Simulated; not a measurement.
Reactions of BH₉SSi₃, SMILES `BS[SiH2][SiH2][SiH3]`.

Gas-phase electronic energies from the program, PBE0-D4/def2-TZVP geometries. CCSD(T)/CBS is the MP2 limit (def2-TZVPP, def2-QZVPP) plus CCSD(T) − MP2 in def2-TZVPP, frozen cores. This one scheme is used for every species, atoms too. Functionals use def2-TZVPP. No spin–orbit coupling; open shells (•) take unrestricted orbitals. Spin–orbit coupling would lower the free atoms: a little for B, S, Si. For Ge outer-core shells are correlated without core-valence functions, so the limit isn't a true one: a few kJ/mol of doubt a bond, and 10 to 20 or more in all where bonds break to atoms. Scalar relativity is left out up to krypton. Each species was taken in one conformer, which may not be the lowest. Close contacts that the SMILES don't draw, and that count in the energies: H···Al 2.01 Å in `[AlH2][SiH2][SiH2][SiH3]`.

```tsv
reaction	ωB97X-V (kJ/mol)	CCSD(T)/CBS(def2) (kJ/mol)
`BS[SiH2][SiH2][SiH3]` + `[AlH3]` → `[AlH2][SiH2][SiH2][SiH3]` + `BS`	27	27
`BS[SiH2][SiH2][SiH3]` + `C[SiH3]` → `BS[SiH2][SiH2]C` + `[SiH3][SiH3]`	7	9
`BS[SiH2][SiH2][SiH3]` → B• + 9 H• + S• + 3 Si•	4328	4281
`BS[SiH2][SiH2][SiH3]` + CH₄ → `BS[SiH2]C` + `[SiH3][SiH3]`	12	14
`BS[SiH2][SiH2][SiH3]` + NH₃ → `N[SiH2][SiH2][SiH3]` + `BS`	13	19
`BS[SiH2][SiH2][SiH3]` + BH₃ → `B[SiH2][SiH2][SiH3]` + `BS`	58	62
`BS[SiH2][SiH2][SiH3]` + H₂O → `O[SiH2][SiH3]` + `BS[SiH3]`	-65	-59
`BS[SiH2][SiH2][SiH3]` + `[GeH3][SiH2][GeH3]` → `[SiH3][SiH2][SiH2][GeH2][SiH2][GeH3]` + `BS`	19	17
`BS[SiH2][SiH2][SiH3]` + GeH₄ → `[SiH3][SiH2][SiH2][GeH3]` + `BS`	29	29
`BS[SiH2][SiH2][SiH3]` + H₂ → `BS[SiH3]` + `[SiH3][SiH3]`	-11	-6
```

Largest T1 diagnostic: 0.015, for `BS[SiH2][SiH2][SiH3]`.

Wall times of runs on species here (2 to 20 atoms): PBE0-D4/def2-TZVPP single point (21 runs), 0.05 to 6 s each on 2 to 8 threads, plus one NVIDIA H100 GPU for one of the runs; MP2/def2-QZVPP single point (12 runs), 6.5 to 34 s each on 2 to 8 threads, plus one NVIDIA H100 GPU for one of the runs. They ran on various AMD EPYC, Arm Neoverse and Intel Xeon processors (where recorded). Some hosts and some GPUs were shared with other jobs. The program was a development build.
